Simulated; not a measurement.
A set of 12 reactions (substitution), with CCSD(T)/CBS values in kJ/mol:

| reaction | ΔE |
| --- | --- |
| `CCNCS` + `C[NH][AlH][SH]` → `C[N](C)[AlH][SH]` + `CNCS` | 40.4 |
| `BC/C(C)=C\F` + `BN` → `BN/C(C)=C\F` + `BC` | 10.2 |
| `C=C(N)NC` + H–F → `C=C(F)NC` + NH₃ | 26.8 |
| `CCNCS` + `OBS` → `CCOBS` + `NCS` | 20.3 |
| `C[Se]B(F)Cl` + `C[NH][GeH]([OH])[Cl]` → `C[NH][GeH]([Cl])[O]C` + `FB(Cl)[SeH]` | 59.4 |
| `CCC(=O)S` + `O=C[SeH]` → `O=C[Se]C(=O)S` + `CC` | 22.0 |
| `C[SiH2]C` + `CBNC` → `CBN(C)C` + `C[SiH3]` | 68.0 |
| `O=C(S)[SeH]` + H₂Te → `O=C(S)[TeH]` + H₂Se | -11.2 |
| `BC/C(C)=C\F` + `B[NH][AlH2]` → `BC[N](B)[AlH2]` + `C/C=C\F` | 53.7 |
| `NC(F)(F)S` + CH₃OH → `COC(N)(F)F` + H₂S | -47.9 |
| `CBC` + `[GaH2][SeH]` → `C[Se][GaH2]` + `BC` | 59.9 |
| `Brc1ccccc1` + CH₃OH → `COc1ccccc1` + HBr | -0.6 |

Isolated molecules relaxed with PBE0-D4/def2-TZVP; ΔE leaves out vibrations. CCSD(T)/CBS is the MP2 limit (def2-TZVPP, def2-QZVPP) plus CCSD(T) − MP2 in def2-TZVPP, frozen cores. This one scheme is used for every species. Double bonds are as drawn, so ΔE can hold a change between cis and trans. Functionals use def2-TZVPP. B3LYP here is the variant with VWN-RPA as its local correlation; programs differ in this. Elements past krypton have def2 core potentials. For Br, Ga, Ge, Se, Te outer-core shells are correlated without core-valence functions, which leaves a few kJ/mol of doubt a bond. Scalar relativity is left out up to krypton. Each species was taken in one conformer, which may not be the lowest.

Task: Give the mean, mean absolute and largest difference (level minus CCSD(T)/CBS, kJ/mol) for: PBE-D4, B3LYP-D4, ωB97X-V, B2PLYP, PBE0, HF/def2-TZVPP, SCS-MP2/def2-TZVPP, CCSD(T)/def2-TZVPP, HF/def2-QZVPP, MP2/def2-QZVPP, SCS-MP2/def2-QZVPP, HF/CBS(def2), MP2/CBS(def2), CCSD/CBS(def2). (An estimate is asked.)

Result: the program gave:
```json
{"level": "PBE-D4", "mean": "-1.4", "mean absolute": "4.7", "largest": "-13.4"}
{"level": "B3LYP-D4", "mean": "-4.5", "mean absolute": "5.4", "largest": "-10.0"}
{"level": "ωB97X-V", "mean": "-2.3", "mean absolute": "5.2", "largest": "-11.8"}
{"level": "B2PLYP", "mean": "-2.5", "mean absolute": "3.4", "largest": "-10.3"}
{"level": "PBE0", "mean": "-0.2", "mean absolute": "3.5", "largest": "-9.1"}
{"level": "HF/def2-TZVPP", "mean": "-6.3", "mean absolute": "13.4", "largest": "-26.2"}
{"level": "SCS-MP2/def2-TZVPP", "mean": "-0.3", "mean absolute": "2.5", "largest": "5.4"}
{"level": "CCSD(T)/def2-TZVPP", "mean": "-1.0", "mean absolute": "2.5", "largest": "-7.3"}
{"level": "HF/def2-QZVPP", "mean": "-6.5", "mean absolute": "13.4", "largest": "-26.6"}
{"level": "MP2/def2-QZVPP", "mean": "3.4", "mean absolute": "4.8", "largest": "11.1"}
{"level": "SCS-MP2/def2-QZVPP", "mean": "0.3", "mean absolute": "1.6", "largest": "6.8"}
{"level": "HF/CBS(def2)", "mean": "-6.6", "mean absolute": "13.4", "largest": "-26.6"}
{"level": "MP2/CBS(def2)", "mean": "3.9", "mean absolute": "5.7", "largest": "10.7"}
{"level": "CCSD/CBS(def2)", "mean": "-0.3", "mean absolute": "2.4", "largest": "6.6"}
```

The largest T1 diagnostic in the set is 0.017, for `O=C[Se]C(=O)S` (customary mark 0.02).

CCSD(T)/CBS is a level of theory with its own doubt, and the functionals carry their triple-zeta basis error, so these figures describe this set and don't rank the functionals.

Wall-clock times of runs on species here (2 to 16 atoms): PBE-D4/def2-TZVPP single point (44 runs), 0.2 to 14 s each on 2 to 4 threads, plus one NVIDIA H100 GPU for 4 of the runs; B3LYP-D4/def2-TZVPP single point (44 runs), 0.25 to 12 s each on 2 to 4 threads, plus one NVIDIA H100 GPU for 4 of the runs; wB97X-V/def2-TZVPP single point (44 runs), 0.4 to 20 s each on 2 to 4 threads, plus one NVIDIA H100 GPU for 4 of the runs; MP2/def2-QZVPP single point (32 runs), 4.2 to 47 s each on 2 to 4 threads, plus one NVIDIA H100 GPU for 6 of the runs; PBE0-D4/def2-TZVP relaxation (44 runs), 0.6 s to 1.7 min each on 2 to 4 threads, plus one NVIDIA H100 GPU for 6 of the runs; PBE0-D4/def2-TZVP vibrational analysis (33 runs), 1.2 s to 5.3 min each on 2 to 4 threads, plus one NVIDIA H100 GPU for 3 of the runs. They ran on various AMD EPYC, Arm Neoverse and Intel Xeon processors (where recorded). Some hosts and some GPUs were shared, so the times are rough. The program was a development build.
